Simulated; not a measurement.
Input (MP2/def2-TZVP):

Input:
```yaml
crystal:
  periodic: [false, false, false]
  atoms:
    - {symbol: Sn, position_ang: [-0.00000000, -0.00000000, -0.03502570]}
    - {symbol: H, position_ang: [0.00000000, 0.00000000, 1.75128499]}
basis:
  gaussian:
    orbitals: def2-TZVP
magnetization: {spin_polarized: true, initial_magnetization: 1}
correlation: {method: mp2, electrons: outside_noble_gas}
relax: {f_tol: 0.003, max_steps: 100}
```

End of the output:

```
the calculation of the forces begins
relax step   3: F+E_penalty+E_count = -5822.36230991 eV  Δ(F+E_penalty+E_count) = -8.660e-4 eV  max|allowed force component| = 4.709e-3 eV/Å  Δτ_max = 0.0058 Å  (40 SCF iters, accepted)
these checks for a lower state are left out or cut short: starts, cluster_reference, orbital_swaps, neighbouring_geometries, increment
integrals: 0.01 GiB planned
579 factors; integrals over basis functions are off by at most 3.8e-4 eV
mean field: 0.10 GiB planned
mean field -5820.61038747 eV, -213.9034863879 hartree, gradient 3.9e-6 eV, S^2 0.764814; 0 other end points of the search recorded, 0 dependent functions left out
9 core orbitals not correlated
reference -5820.61038747 eV, -213.9034863879 hartree; 3, 2 occupied and 44, 45 virtual orbitals, 579 factors
densities: 0.10 GiB planned
second order -1.75192337 eV of doubles, -0.00000000 eV of singles
the calculation of the forces begins
relax step   4: F+E_penalty+E_count = -5822.36231084 eV  Δ(F+E_penalty+E_count) = -9.277e-7 eV  max|allowed force component| = 2.329e-5 eV/Å  Δτ_max = 0.0002 Å  (26 SCF iters, accepted)
these checks for a lower state are left out or cut short: cluster_reference
integrals: 0.01 GiB planned
579 factors; integrals over basis functions are off by at most 3.8e-4 eV
mean field: 0.10 GiB planned
mean field evaluation 64: about -5820.6104 eV, gradient 3.9e-6 eV
mean field evaluation 96: about -5820.6122 eV, gradient 2.1e-3 eV
mean field -5820.61038747 eV, -213.9034863879 hartree, gradient 3.9e-6 eV, S^2 0.764814; 5 other end points of the search recorded, 0 dependent functions left out
9 core orbitals not correlated
reference -5820.61038747 eV, -213.9034863879 hartree; 3, 2 occupied and 44, 45 virtual orbitals, 579 factors
densities: 0.10 GiB planned
second order -1.75192337 eV of doubles, -0.00000000 eV of singles
the calculation of the forces begins
Total energy: -5822.36231084 eV, -213.9678683844 hartree
Atom 0 at     0.000000     0.000000    -0.027992 Å, force    -0.000000    -0.000000     0.000023 eV/Å
Atom 1 at    -0.000000    -0.000000     1.744252 Å, force     0.000000     0.000000    -0.000023 eV/Å
Dipole moment:    -0.000000    -0.000000    -0.081766 e Å
Checks for a lower state left out: cluster_reference
```
